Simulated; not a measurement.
Species: Ac2+. Configuration: [Rn] 7s1.

All-electron calculation, Dirac Kohn-Sham, PBE, spin-unpolarised, spherical densities, point nucleus. Program: a radial shooting solver on a logarithmic mesh with Libxc functionals.

Energy parts (hartree):
| part | energy |
|---|---|
| total | -25785.4568 |
| kinetic | 31102.8988 |
| electron-nucleus | -66080.3007 |
| Hartree | 9642.1082 |
| exchange-correlation | -450.1630 |

Orbitals (lengths in bohr, moments of r in powers of bohr; <r^-3> diverges for s and p1/2):
1s1/2: occ. 2; eigenvalue (hartree) -3928.696; <1/r> 116.1; <r> 0.01432; <r^4> 2.327e-07
2s1/2: occ. 2; eigenvalue (hartree) -724.8840; <1/r> 29.12; <r> 0.05941; <r^4> 0.00003214
2p1/2: occ. 2; eigenvalue (hartree) -698.0718; <1/r> 29.01; <r> 0.04832; <r^4> 0.00001858
2p3/2: occ. 4; eigenvalue (hartree) -578.5839; <1/r> 21.93; <r> 0.05815; <r^-3> 31330; <r^4> 0.00003335
3s1/2: occ. 2; eigenvalue (hartree) -181.1058; <1/r> 10.62; <r> 0.1545; <r^4> 0.001147
3p1/2: occ. 2; eigenvalue (hartree) -168.9708; <1/r> 10.52; <r> 0.1455; <r^4> 0.0009798
3p3/2: occ. 4; eigenvalue (hartree) -141.6852; <1/r> 8.649; <r> 0.1632; <r^-3> 7660; <r^4> 0.001502
3d3/2: occ. 4; eigenvalue (hartree) -122.3064; <1/r> 8.552; <r> 0.1410; <r^-3> 1358; <r^4> 0.0009603
3d5/2: occ. 6; eigenvalue (hartree) -116.6807; <1/r> 8.163; <r> 0.1463; <r^-3> 1065; <r^4> 0.001087
4s1/2: occ. 2; eigenvalue (hartree) -45.37974; <1/r> 4.541; <r> 0.3374; <r^4> 0.02378
4p1/2: occ. 2; eigenvalue (hartree) -39.97703; <1/r> 4.427; <r> 0.3365; <r^4> 0.02447
4p3/2: occ. 4; eigenvalue (hartree) -32.98776; <1/r> 3.785; <r> 0.3724; <r^-3> 1980; <r^4> 0.03630
4d3/2: occ. 4; eigenvalue (hartree) -24.33496; <1/r> 3.600; <r> 0.3710; <r^-3> 326.2; <r^4> 0.03908
4d5/2: occ. 6; eigenvalue (hartree) -23.04003; <1/r> 3.464; <r> 0.3819; <r^-3> 249.2; <r^4> 0.04369
4f5/2: occ. 6; eigenvalue (hartree) -11.70254; <1/r> 3.180; <r> 0.3761; <r^-3> 59.81; <r^4> 0.05058
4f7/2: occ. 8; eigenvalue (hartree) -11.37641; <1/r> 3.129; <r> 0.3817; <r^-3> 56.21; <r^4> 0.05346
5s1/2: occ. 2; eigenvalue (hartree) -10.13140; <1/r> 1.982; <r> 0.7147; <r^4> 0.4595
5p1/2: occ. 2; eigenvalue (hartree) -8.10111; <1/r> 1.868; <r> 0.7480; <r^4> 0.5669
5p3/2: occ. 4; eigenvalue (hartree) -6.53373; <1/r> 1.633; <r> 0.8280; <r^-3> 441.8; <r^4> 0.8518
5d3/2: occ. 4; eigenvalue (hartree) -3.58169; <1/r> 1.403; <r> 0.9447; <r^-3> 58.19; <r^4> 1.576
5d5/2: occ. 6; eigenvalue (hartree) -3.35482; <1/r> 1.353; <r> 0.9742; <r^-3> 43.84; <r^4> 1.785
6s1/2: occ. 2; eigenvalue (hartree) -1.99541; <1/r> 0.8285; <r> 1.596; <r^4> 11.55
6p1/2: occ. 2; eigenvalue (hartree) -1.42881; <1/r> 0.7306; <r> 1.790; <r^4> 18.93
6p3/2: occ. 4; eigenvalue (hartree) -1.17481; <1/r> 0.6398; <r> 2.008; <r^-3> 69.89; <r^4> 30.03
7s1/2: occ. 1; eigenvalue (hartree) -0.53802; <1/r> 0.3424; <r> 3.708; <r^4> 329.2

The highest occupied level is 7s1/2 at -14.640 eV. For comparison, the ionisation energy in NIST's Atomic Spectra Database is 17.44 eV (semi-empirical). In exact Kohn-Sham theory the highest level is minus the ionisation energy, but local and semilocal functionals leave it too shallow, through self-interaction and a potential that decays too fast; potentials with the right tail come closer. The density falls to 0.001 e/bohr^3 at r = 4.54 bohr.

Beside tabulated values, note that spin-unpolarised runs miss the spin-polarisation part of the exchange energy of open shells.

Cost: the calculation behind this took 0.26 s of wall time on one thread (processor not recorded).
